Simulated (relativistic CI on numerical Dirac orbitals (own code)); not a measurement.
# Rg⁹²⁺: sensitivity of the levels to the model

Base calculation: Dirac-Coulomb-Breit CI, separate exchange-only KLI orbitals for each configuration, QED by a radiative potential, unscaled Slater integrals.

CI space (outside the closed core [Ne]): 3s2 3p6 3d, 3s2 3p5 3d2, 3s 3p6 3d2, 3s2 3p6 4s, 3s2 3p6 4p, 3s2 3p6 4d, 3s2 3p5 3d 4s, 3s2 3p6 4f, 3s2 3p5 3d 4p, 3p6 3d3, 3p5 3d4, 3p5 3d3 4s. Double excitations out of closed p, d and f shells are left out; levels of such configurations are missing from the list, as are those of other unlisted configurations, and high levels can miss mixing partners. These lack a partner that the ground configuration has and come out too high: 3s2 3p5 3d 4p.

Variants: (1) QED terms removed; (2) only the first 3 configurations. Shifts of the energy above 3s2 3p6 3d 2D_3/2, in eV, for the lowest level and the first level of each name with at least 55 % of one term (blank where a level changes its place among those of its configuration and J or its character, or is not in the variant):

```
               Level     Base    Δ(1)   Δ(2)
   3s2 3p6 3d 2D_3/2     0.00    0.00   0.00
 3s2 3p5 3d2 4D°_1/2   446.64   +5.74  -0.94
   3s2 3p6 3d 2D_5/2   502.98   -0.94  -0.12
 3s2 3p5 3d2 4G°_9/2   932.46   +4.82  -0.94
3s2 3p5 3d2 2H°_11/2   948.82   +4.82  -0.94
 3s2 3p5 3d2 2G°_9/2   980.00   +4.82  -0.94
 3s2 3p5 3d2 2F°_5/2  1022.73   +4.82  -0.65
 3s2 3p5 3d2 2P°_1/2  1032.05   +4.83  -0.94
3s2 3p5 3d2 4G°_11/2  1432.53   +3.90  -0.94
   3s 3p6 3d2 4F_3/2  3625.16  +24.88  -1.01
 3s2 3p5 3d2 2H°_9/2  3714.04   +5.94  -0.94
   3s 3p6 3d2 4F_7/2  4121.63  +23.95  -1.03
   3s 3p6 3d2 4P_3/2  4139.91  +23.96  -1.04
   3s 3p6 3d2 2G_9/2  4148.23  +23.95  -0.96
```

At this charge energies of transitions that change n are usually good to better than 1 %, and those within a shell (Δn = 0) to a few per cent.

Ionisation energy from the two ground configurations alone: base 14520.3 eV.

LS names give the leading component of a level, which can be under half, so a name can repeat, a term be missing and a line seem to break the LS rules.

Time and hardware: 3 timed runs behind this took 0.15 to 0.87 s of wall time each, on one thread of Arm Neoverse N1. The hosts were shared, so the times are rough.
